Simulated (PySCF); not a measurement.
# Successive ionisation energies of astatine

Calculated with PySCF 2.14, two-component X2C-1e (Gaussian nucleus, no Breit or QED terms), each ion in its own even-tempered basis; GMP2 freezes the deep shells of the larger ions and drops the highest virtual spinors; eV.

| ion | configuration | GHF (spin-free) | GHF (screened spin-orbit) | GMP2 (screened spin-orbit) | NIST | kind |
| --- | --- | --- | --- | --- | --- | --- |
| At⁵¹⁺ | [Ar] 3d10 4s2 4p4 | 3016.0 | 2969.7 | 2970.6 | 2977 ± 4 | theoretical |
| At⁵²⁺ | [Ar] 3d10 4s2 4p3 | 3099.5 | 3033.7 | 3034.6 | 3042 ± 4 | theoretical |
| At⁵³⁺ | [Ar] 3d10 4s2 4p2 | 3167.4 | 3304.3 | 3305.9 | 3312 ± 5 | theoretical |
| At⁵⁴⁺ | [Ar] 3d10 4s2 4p1 | 3231.0 | 3378.1 | 3378.7 | 3388 ± 5 | theoretical |
| At⁵⁵⁺ | [Ar] 3d10 4s2 | 3552.2 | 3551.4 | 3554.4 | 3573 ± 5 | theoretical |
| At⁵⁶⁺ | [Ar] 3d10 4s1 | 3627.6 | 3626.8 | 3628.1 | 3649 ± 3 | semi-empirical |
| At⁵⁷⁺ | [Ar] 3d10 | 6031.9 | 5978.2 | 5979.6 | 5976 ± 6 | theoretical |
| At⁵⁸⁺ | [Ar] 3d9 | 6176.6 | 6125.5 | 6126.9 | 6122 ± 6 | theoretical |
| At⁵⁹⁺ | [Ar] 3d8 | 6333.0 | 6281.6 | 6282.8 | 6279 ± 7 | theoretical |
| At⁶⁰⁺ | [Ar] 3d7 | 6490.6 | 6448.0 | 6448.2 | 6445 ± 10 | theoretical |
| At⁶¹⁺ | [Ar] 3d6 | 6639.6 | 6606.9 | 6606.7 | 6604 ± 12 | theoretical |
| At⁶²⁺ | [Ar] 3d5 | 6848.1 | 6762.1 | 6761.9 | 6759 ± 15 | theoretical |

Where is the largest relative jump?

From At⁵⁶⁺ to At⁵⁷⁺: 3628.1 to 5979.6 eV, where the electron removed from [Ar] 3d10 comes from a deeper shell or subshell.
